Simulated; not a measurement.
System: bis(ethenyl)borinic acid, C$_{4}$H$_{7}$BO, charge 0, multiplicity 1. 
Structure (B3LYP-D3(BJ)/def2-TZVP minimum search):
SMILES: C=CB(O)C=C
```xyz
13

C      2.5346    -0.3157    -0.0898
C      1.3031    -0.8205     0.0139
B      0.0180     0.0561     0.0729
O      0.1773     1.4135     0.0237
C     -1.4010    -0.5974     0.1721
C     -2.5428     0.0124    -0.1508
H      3.4202    -0.9404    -0.1343
H      2.6957     0.7557    -0.1338
H      1.2014    -1.9029     0.0539
H     -0.6462     1.9041     0.1098
H     -1.4667    -1.6380     0.4833
H     -3.5074    -0.4801    -0.1001
H     -2.5683     1.0397    -0.5058
```
Charge 0, spin multiplicity 1.

Atomisation energy built up term by term with the program (kcal/mol; UHF references for open shells; valence terms freeze the core; atomic spin-orbit terms are left out). CBS(X,Y): correlation extrapolated as X^-3; Hartree-Fock from the larger set.

The Hartree-Fock reference is unstable (checked in the largest basis), which strains HF and MP2. 

```csv
term,basis,kcal/mol
Hartree-Fock,cc-pVQZ,1008.01
CCSD correlation,"CBS(cc-pVTZ,cc-pVQZ)",307.76
(T),"CBS(cc-pVTZ,cc-pVQZ)",22.97
core correlation,cc-pwCVTZ,6.20
scalar relativity (X2C),cc-pVTZ-DK against cc-pVTZ,-1.00
sum: De,,1343.9
```

(T) makes 1.7 % of the CCSD(T) atomisation energy; under 5 % is typical of single-reference molecules.
